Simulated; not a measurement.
A made-up structure of CHOSi2, doublet:

C1  (0.293, 0.862, -0.385)
Si2  (0.409, -0.250, -1.740)
Si3  (0.283, -0.905, 0.703)
O4  (0.255, 1.211, 0.774)
H5  (1.250, 0.592, -0.752)
(Å)

It is relaxed with PBE-D4/def2-SVP and then PBE0-D4/def2-TZVP. Atoms count as bonded within 1.22 times the sum of their covalent radii (H–H: 0.88 Å). The end point is not checked to be a true minimum.

Q: Does its bonding change? (A judgement: the text doesn't fix the answer.)

A: By the calculation: Yes. Formed: none; broken: Si2–H5.

Where it ends: The first stage lowers the energy by 2.06 eV in 11 steps. It ends as CHOSi₂ ([O]1[CH]2[Si][Si]12):
| atom | x (Å) | y (Å) | z (Å) |
| --- | --- | --- | --- |
| C1 | 0.6785 | 0.7195 | -0.5463 |
| Si2 | -0.0870 | -0.4977 | -1.6500 |
| Si3 | 0.1267 | -0.8057 | 0.7365 |
| O4 | 0.1139 | 0.9024 | 0.7118 |
| H5 | 1.6586 | 1.1907 | -0.6526 |

Labels in which every atom is bracketed show which atoms are joined, not bond orders.

For scale, one of the runs: PBE0-D4/def2-TZVP relaxation, 142 basis functions, launched by `dft run in.yaml --threads 2 --pin off --events-out ev --progress --plain --max-ram 4352MiB`. The run took about 19 s on 2 CPU threads of an Intel Xeon 6975P-C (shared host).
